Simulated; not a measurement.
An input meant for MoO octamethylporphyrin (C28H28MoN4O) (charge 0, singlet).

```yaml
crystal:
  periodic: [false, false, false]
  atoms:
    - {symbol: C, position_ang: [-2.668505, 4.991843, 0.019705]}
    - {symbol: C, position_ang: [-1.516745, 4.038369, 0.034212]}
    - {symbol: C, position_ang: [-0.163519, 4.316135, -0.051051]}
    - {symbol: C, position_ang: [0.513948, 5.641760, -0.189915]}
    - {symbol: C, position_ang: [0.526851, 3.039798, 0.016403]}
    - {symbol: C, position_ang: [1.910974, 2.877237, 0.006754]}
    - {symbol: C, position_ang: [2.592766, 1.652574, 0.044489]}
    - {symbol: N, position_ang: [1.995446, 0.404978, 0.099953]}
    - {symbol: C, position_ang: [3.030143, -0.514152, 0.053970]}
    - {symbol: C, position_ang: [2.877625, -1.907707, 0.015642]}
    - {symbol: C, position_ang: [1.666216, -2.596617, 0.018396]}
    - {symbol: N, position_ang: [0.424488, -1.995825, 0.136327]}
    - {symbol: C, position_ang: [-0.503528, -3.024683, 0.123368]}
    - {symbol: C, position_ang: [-1.892799, -2.863273, 0.097434]}
    - {symbol: C, position_ang: [-2.599801, -1.653698, 0.060117]}
    - {symbol: N, position_ang: [-2.012324, -0.405500, 0.138468]}
    - {symbol: C, position_ang: [-3.038858, 0.515628, 0.051667]}
    - {symbol: C, position_ang: [-2.856800, 1.904432, 0.089197]}
    - {symbol: C, position_ang: [-1.638610, 2.591286, 0.121180]}
    - {symbol: N, position_ang: [-0.383412, 2.003365, 0.131761]}
    - {symbol: C, position_ang: [-4.311320, -0.162116, -0.078976]}
    - {symbol: C, position_ang: [-5.637497, 0.521213, -0.185951]}
    - {symbol: C, position_ang: [-4.035655, -1.525142, -0.072686]}
    - {symbol: C, position_ang: [-4.992144, -2.671639, -0.161476]}
    - {symbol: C, position_ang: [0.170502, -4.310473, 0.030436]}
    - {symbol: C, position_ang: [-0.521422, -5.635776, 0.006633]}
    - {symbol: C, position_ang: [1.525561, -4.040450, -0.054811]}
    - {symbol: C, position_ang: [2.664992, -4.999363, -0.188720]}
    - {symbol: C, position_ang: [4.309690, 0.164139, -0.007721]}
    - {symbol: C, position_ang: [5.637179, -0.520455, -0.085733]}
    - {symbol: C, position_ang: [4.035178, 1.523560, -0.015514]}
    - {symbol: C, position_ang: [4.992773, 2.669351, -0.099617]}
    - {symbol: H, position_ang: [-2.328365, 6.041757, -0.064469]}
    - {symbol: H, position_ang: [-3.354248, 4.796376, -0.832073]}
    - {symbol: H, position_ang: [-3.276773, 4.911669, 0.945384]}
    - {symbol: H, position_ang: [1.232763, 5.823219, 0.637012]}
    - {symbol: H, position_ang: [1.091600, 5.708294, -1.136299]}
    - {symbol: H, position_ang: [-0.213698, 6.475742, -0.185478]}
    - {symbol: H, position_ang: [2.523907, 3.787718, -0.042736]}
    - {symbol: H, position_ang: [3.796771, -2.508027, -0.030583]}
    - {symbol: H, position_ang: [-2.491209, -3.783781, 0.043355]}
    - {symbol: H, position_ang: [-3.765135, 2.521414, 0.039503]}
    - {symbol: H, position_ang: [-6.471876, -0.206236, -0.201171]}
    - {symbol: H, position_ang: [-5.814692, 1.210109, 0.666776]}
    - {symbol: H, position_ang: [-5.712714, 1.131255, -1.111803]}
    - {symbol: H, position_ang: [-6.037671, -2.324053, -0.267561]}
    - {symbol: H, position_ang: [-4.770593, -3.326276, -1.030920]}
    - {symbol: H, position_ang: [-4.947049, -3.314340, 0.743401]}
    - {symbol: H, position_ang: [0.201056, -6.472955, -0.042903]}
    - {symbol: H, position_ang: [-1.199302, -5.730383, -0.868806]}
    - {symbol: H, position_ang: [-1.145332, -5.787660, 0.912533]}
    - {symbol: H, position_ang: [3.272329, -4.788778, -1.094288]}
    - {symbol: H, position_ang: [3.354658, -4.939494, 0.680498]}
    - {symbol: H, position_ang: [2.312793, -6.046385, -0.260498]}
    - {symbol: H, position_ang: [5.732948, -1.128257, -1.010718]}
    - {symbol: H, position_ang: [5.793732, -1.211144, 0.769396]}
    - {symbol: H, position_ang: [6.471774, 0.206615, -0.081298]}
    - {symbol: H, position_ang: [4.897095, 3.349180, 0.773399]}
    - {symbol: H, position_ang: [6.042951, 2.321532, -0.135164]}
    - {symbol: H, position_ang: [4.817458, 3.285927, -1.006626]}
    - {symbol: Mo, position_ang: [-0.022470, -0.005509, 0.722923]}
    - {symbol: O, position_ang: [-0.134998, -0.034126, 2.396371]}
basis:
  gaussian: {orbitals: cc-pVTZ-rifit}
hamiltonian: {xc: {name: RPBE}, dispersion: d4, pseudopotentials: {relativity: scalar}}
scf: {lower_state_search: full}
```

```sh
$ dft run in.yaml --threads 2 --pin off --events-out ev --progress --plain --max-ram 22528MiB --backend cuda --devices 0, --max-vram 18GiB
```

It prints (some lines left out):

```
Functional definition: RPBE
Error: [file] the basis set cc-pVTZ-RIFIT has no functions for Mo
```

Something in this input is off. What?

The basis set is misnamed or doesn't suit the job. The input was rejected before any iteration.

The calculation behind this (62 atoms in its input) lasted 2.1 s of wall time on one NVIDIA H100 GPU, with 2 threads of AMD EPYC 7R13. The host and GPU were shared, so the time is rough. The program was a development build.
